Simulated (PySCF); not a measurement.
Input for PySCF:
```python
from pyscf import gto, scf, mcscf
import numpy

mol = gto.Mole()
mol.atom = '''
    Si   -1.751592   -1.567827    0.464264
    C    -0.381626   -1.288572   -0.841994
    Si    0.723611    0.231962   -0.605843
    Cl   -0.399939    1.910059   -0.635225
    Cl    1.684277    0.115206    1.166930
    H    -2.474771   -2.785514    0.087878
    H    -2.667426   -0.427881    0.463911
    H    -1.142615   -1.740994    1.782366
    H    -0.853671   -1.226622   -1.822582
    H     0.249693   -2.176799   -0.868539
    H     1.736540    0.361856   -1.647942
'''
mol.basis = 'sto-3g'
mol.charge = 0
mol.spin = 0
mol.verbose = 4
mol.build()

mf = scf.RHF(mol)
mf.kernel()
mc = mcscf.CASSCF(mf, 6, 4)
mc.fix_spin_(ss=0.0)
mc.kernel()
occ = numpy.linalg.eigvalsh(mc.fcisolver.make_rdm1(mc.ci, mc.ncas, mc.nelecas))[::-1]
ss = mc.fcisolver.spin_square(mc.ci, mc.ncas, mc.nelecas)[0]
print('natural occupations', occ.round(4), ' <S^2>', round(ss, 4))
```

**Question.** What does this run give for the SCF-reference HOMO-LUMO gap, nuclear repulsion energy, total energy, natural occupations of the active orbitals, SCF-reference Mulliken (on the basis functions themselves) charges in atom order, SCF-reference dipole moment?

**Answer.** 
```
Quantity                                                                                                                                                                                  Result
--------------------------------------------------------------------------------  --------------------------------------------------------------------------------------------------------------
SCF-reference HOMO-LUMO gap                                                                                                                                                             18.71 eV
nuclear repulsion energy                                                                                                                                                             429.7961 Eh
total energy                                                                                                                                                                       -1521.4300 Eh
natural occupations of the active orbitals                                                                                                                    1.99, 1.98, 0.02, 0.01, 0.00, 0.00
SCF-reference Mulliken (on the basis functions themselves) charges in atom order  Si1 0.69, C2 -0.45, Si3 0.95, Cl4 -0.37, Cl5 -0.37, H6 -0.15, H7 -0.15, H8 -0.15, H9 0.06, H10 0.06, H11 -0.11
SCF-reference dipole moment                                                                                                                                                               3.29 D
```
